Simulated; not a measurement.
Excited configurations of Pu III: one electron is placed in a higher orbital outside [Rn] 5f5. The ground configuration is [Rn] 5f6. Calculated with a radial shooting solver on a logarithmic mesh with Libxc functionals: scalar-relativistic Kohn-Sham, r2SCAN, spin-polarised, spherical densities, finite nucleus; open shells are filled with parallel spins first (spin-orbit coupling, left out, can overturn this in heavy ions); meta-GGA in the generalised Kohn-Sham scheme; Fermi nuclear charge, rms radius 5.8948 fm. Excitation = E - E(ground); binding = E(ion) - E, where the ion is the core of charge +3; n* = 3/sqrt(2 binding) in atomic units, and the quantum defect is n - n*.

| outer orbital | excitation (eV) | binding (eV) | n* | eigenvalue (eV) | <r> (bohr) |
|---|---|---|---|---|---|
| 6d | 4.087 | 18.732 | 2.557 | -14.806 | 2.603 |
| 6f | 15.186 | 7.632 | 4.006 | -6.110 | 5.987 |
| 7s | 3.436 | 19.382 | 2.514 | -16.765 | 3.357 |
| 7p | 8.783 | 14.035 | 2.954 | -12.019 | 4.278 |
| 7d | 13.831 | 8.988 | 3.691 | -7.547 | 6.087 |
| 7f | 17.809 | 5.009 | 4.944 | -4.182 | 10.40 |

The Delta-SCF ionisation energy is 22.818 eV (NIST Atomic Spectra Database: 21.1 eV, semi-empirical). Self-interaction in the functional shifts the binding energies and quantum defects, so they are the method's values and not measured ones. Open shells are spherical and high-spin; term and fine-structure splittings are not resolved. Spin-orbit splitting is averaged out at the scalar-relativistic level.

Cost: 8 timed runs behind this needed 0.28 to 0.35 s of wall time each (median 0.3 s), on one thread of Arm Neoverse V2. The hosts were shared, so the times are rough.
